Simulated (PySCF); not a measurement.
C5H6, triplet, geometry from GFN2-xTB (a higher spin typed on purpose: for a closed-shell molecule this is an excited state). Base run: PBE0/6-31G* in PySCF.

Here is a job for PySCF.
```python
from pyscf import gto, scf, dft

mol = gto.M(
    atom='''
C    -1.02054354    0.69786993   -0.18144605
C     0.35133137    1.13604866   -0.13324780
C     1.25674457   -0.03115147    0.09886376
C     0.26932388   -1.15049366    0.18874387
C    -1.06879064   -0.64736153    0.00798990
H    -1.85275942    1.35741342   -0.34289546
H     0.68687449    2.14951792   -0.23766020
H     1.86457381    0.07620663    1.01604709
H     1.98795985   -0.17249827   -0.71864280
H     0.53179540   -2.17441545    0.37123757
H    -1.94683797   -1.26569588    0.02649169
''',
    basis='6-31g*',
    spin=2,
    verbose=4,
)

mf = dft.UKS(mol)
mf.xc = 'pbe0'
mf.kernel()
mf.analyze()
```

Variants of this job, named by their change:

| change | ΔE vs base (µEh) | SCF cycles | <S^2> |
|---|---|---|---|
| base | 0.0 | 10 | 2.008 |
| DIIS = ADIIS | 0.0 | 16 | 2.008 |
| init_guess = atom | 0.0 | 10 | 2.008 |
| diis_space = 4 | 0.0 | 12 | 2.008 |
| level_shift = 0.3 (with mf.max_cycle = 100) | 0.0 | 15 | 2.008 |
| init_guess = sap | 0.0 | 13 | 2.008 |
| conv_tol = 1e-4 | 19.8 | 5 | 2.008 |
| conv_tol = 1e-7 | 0.0 | 8 | 2.008 |
| init_guess = huckel | 0.0 | 11 | 2.008 |
| diis_space = 12 | 0.0 | 10 | 2.008 |
| diis = off; damp = 0.6 (with mf.diis_start_cycle = 200; with mf.max_cycle = 150) | 0.0 | 30 | 2.008 |
| level_shift = 1.0 (with mf.max_cycle = 100) | 0.0 | 30 | 2.008 |
| init_guess = 1e | 0.0 | 15 | 2.008 |

Open shells are given as the SCF converged; they aren't shown to be the lowest states, and a large step between rows can be another state.
